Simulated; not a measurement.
## From B to In: the HOMO–LUMO gap

Gas-phase molecules, one atom swapped for its congeners: C2H7BO `BOCC`; C2H7AlO `CC[O][AlH2]`; C2H7GaO `CC[O][GaH2]`; C2H7InO `CC[O][InH2]`. All are singlets with charge 0.

Shapes, held fixed at every level: PBE0-D4/def2-TZVP. Flexible molecules stand in one conformer, not always the lowest. Programs: an electronic-structure code. Values in eV.

```json
{"level": "SPW92/def2-TZVPP", "C2H7BO": "5.53", "C2H7GaO": "4.35", "C2H7InO": "3.64"}
{"level": "PBE-D4/def2-TZVPP", "C2H7BO": "5.73", "C2H7GaO": "4.45", "C2H7InO": "3.71"}
{"level": "r2SCAN-D4/def2-TZVPP", "C2H7BO": "6.45", "C2H7GaO": "4.98", "C2H7InO": "4.22"}
{"level": "BHLYP-D4/def2-TZVPP", "C2H7BO": "10.60", "C2H7GaO": "8.71", "C2H7InO": "7.74"}
{"level": "PBE0-D4/def2-TZVPP", "C2H7BO": "8.21", "C2H7GaO": "6.61", "C2H7InO": "5.76"}
{"level": "wB97M-V/def2-TZVPP", "C2H7BO": "12.40", "C2H7GaO": "10.67", "C2H7InO": "9.55"}
{"level": "wB97X-V/def2-TZVPP", "C2H7BO": "12.83", "C2H7GaO": "10.97", "C2H7InO": "9.91"}
```

Problem. Estimate the column for C2H7AlO from its neighbours.

Solution. The mean of the neighbours at wB97X-V/def2-TZVPP is 11.90 eV, against 11.39 from the run: the member lies nearer Ga. All rows: SPW92/def2-TZVPP 4.72; PBE-D4/def2-TZVPP 4.85; r2SCAN-D4/def2-TZVPP 5.52; BHLYP-D4/def2-TZVPP 9.18; PBE0-D4/def2-TZVPP 7.06; wB97M-V/def2-TZVPP 10.96; wB97X-V/def2-TZVPP 11.39 eV. At wB97X-V/def2-TZVPP the HOMO–LUMO gap falls at every step, from 12.83 to 9.91 eV. Every level shows the same order. For atoms past krypton def2 sets carry core potentials with scalar relativity. Relativity is left out for Ga. Orbital gaps aren't excitation energies, and the LUMO depends on the basis.

Timing: 28 timed runs behind this (inputs of 11 atoms) needed 0.85 to 19 s of wall time each (median 4.1 s), on 2 to 4 threads of Arm Neoverse V1 (where recorded). Among them: PBE-D4/def2-TZVPP single point (4 runs), 1.7 to 3.7 s each; BHLYP-D4/def2-TZVPP single point (4 runs), 1.6 to 4.9 s each; r2SCAN-D4/def2-TZVPP single point (4 runs), 3.2 to 7.5 s each; wB97M-V/def2-TZVPP single point (4 runs), 6.5 to 19 s each. Each time covers all that its run computed. Some hosts were shared with other jobs. The program was a development build.
